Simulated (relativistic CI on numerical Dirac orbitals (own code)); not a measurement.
# Sensitivity of the levels of U²⁸⁺ to α

These numbers are calculated, not measured: Dirac-Coulomb-Breit CI, KLI orbitals optimised for each configuration, derivatives by finite differences, unscaled Slater integrals, QED left out (own radial code, finite nucleus).

Configuration list (outside the closed core [Kr] 4d10): 4f14 5s2 5p2, 4f14 5s 5p3, 4f14 5s2 5p 5d, 4f14 5p4, 4f14 5s2 5d2, 4f14 5s 5p2 5d, 4f14 5s2 5p 5f, 4f12 5s2 5p4. Levels of other configurations are missing.

With x = (α/α₀)² − 1 an excitation energy changes as ω = ω₀ + qx; K = 2q/ω₀ is the relative enhancement. Terms are leading LS components, so labels can repeat.

Lowest level 4f14 5s2 5p2 3P_0.

| Level | ω₀ (cm⁻¹) | q (cm⁻¹) |
| --- | --- | --- |
| 4f14 5s2 5p2 3P_1 | 530565 | 781800 |
| 4f14 5s2 5p2 1D_2 | 552627 | 781000 |
| 4f14 5s 5p3 3P°_2 | 1072624 | 917100 |
| 4f14 5s2 5p2 3P_2 | 1100461 | 1.565e+06 |
| 4f14 5s2 5p2 1S_0 | 1148765 | 1.565e+06 |
| 4f14 5s 5p3 3D°_1 | 1153971 | 911100 |
| 4f14 5s2 5p 5d 3F°_2 | 1384183 | 826300 |
| 4f14 5s2 5p 5d 3D°_1 | 1477311 | 823300 |
| 4f14 5s2 5p 5d 3P°_2 | 1513432 | 1.15e+06 |
| 4f14 5s2 5p 5d 3F°_3 | 1526594 | 1.014e+06 |
| 4f14 5s 5p3 3D°_2 | 1609718 | 1.46e+06 |
| 4f14 5s 5p3 3D°_3 | 1645446 | 1.603e+06 |
| 4f14 5s 5p3 3P°_0 | 1665715 | 1.68e+06 |

At this charge energies of transitions that change n are usually good to better than 1 %, and those within a shell (Δn = 0) to a few per cent.

Problem. Which transition from the lowest level has the largest |K|?

Solution. 4f14 5s2 5p2 3P_1 at 530565 cm⁻¹, K = 2.95.
